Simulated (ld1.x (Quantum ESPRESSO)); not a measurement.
# Logarithmic derivatives: selenium (Se), TM

Se (Z = 34), norm-conserving Troullier–Martins (Kleinman–Bylander form), made with ld1.x (Quantum ESPRESSO) 7.5 (LDA (PZ), scalar-relativistic). Core [Ne], reference 3s2 3p6 3d10 4s2 4p3.5 (charge +0.5). Waves: 3s (bound): rc 0.85 bohr; 3d (bound): rc 1.10 bohr; 3p (bound): rc 0.65 bohr. Local part: the p channel. Core correction: none.

Occupied shells without a wave of their own: 4p, 4s. They enter only through the test configuration that unscreens the potential.

The phase is arctan(r·u′/u) with u = r·R(r), unwrapped; energies in Ry, scanned from -18 to 5 Ry. A pole is an energy at which the radial function vanishes at the test radius. The pseudo phase is shifted by a multiple of π to meet the all-electron one at the reference energy, and phase errors are pseudo minus all-electron; the curves can meet again beyond the range given. Levels narrower than the energy grid can be missing from the lists of poles.

Q: For each channel, where are the poles, and over which energies does the pseudopotential scatter like the atom?

A:

```
channel  radius (bohr)  reference energy (Ry)  poles, all-electron  poles, pseudo  unbroken range about the reference energy with phases within 0.05 rad  phase error 1 Ry above the reference energy (rad)
      s           1.20                 -16.00               -15.46         -15.46                                                             below -2.6                                             -0.000
      p           1.20                 -11.59               -10.88         -10.88                                                        the whole range                                             -0.000
      d           1.20                  -4.29                -3.25          -3.24                                                              below 3.4                                             +0.002
```

The potential misses its own reference levels by up to 1.2 eV, so it is not fit for use.

Phases in the s channel:

```csv
E (Ry),all-electron,pseudo
-18.00,1.211,1.210
-17.52,1.142,1.141
-17.04,0.973,0.971
-16.56,0.186,0.182
-16.08,-1.245,-1.245
-15.60,-1.534,-1.534
-15.12,-1.631,-1.631
-14.64,-1.680,-1.681
-14.16,-1.711,-1.712
-13.68,-1.733,-1.734
-13.20,-1.751,-1.752
-12.72,-1.766,-1.766
-12.24,-1.778,-1.780
-11.76,-1.790,-1.792
-11.28,-1.802,-1.803
-10.80,-1.812,-1.815
-10.32,-1.823,-1.826
-9.84,-1.834,-1.837
-9.36,-1.846,-1.849
-8.88,-1.857,-1.861
-8.40,-1.870,-1.874
-7.92,-1.883,-1.888
-7.44,-1.897,-1.903
-6.96,-1.912,-1.920
-6.48,-1.929,-1.938
-6.00,-1.947,-1.958
-5.52,-1.967,-1.980
-5.04,-1.990,-2.005
-4.56,-2.015,-2.034
-4.08,-2.044,-2.068
-3.60,-2.078,-2.107
-3.12,-2.116,-2.154
-2.64,-2.162,-2.209
-2.16,-2.215,-2.278
-1.68,-2.280,-2.362
-1.20,-2.359,-2.469
-0.72,-2.456,-2.602
-0.24,-2.575,-2.769
0.24,-2.720,-2.971
0.72,-2.895,-3.200
1.20,-3.094,-3.436
1.68,-3.306,-3.654
2.16,-3.513,-3.840
2.64,-3.700,-3.992
3.12,-3.858,-4.112
3.60,-3.989,-4.208
4.08,-4.095,-4.285
4.56,-4.181,-4.347
```

The run behind this took 1.9 s of wall time on one thread (processor not recorded).
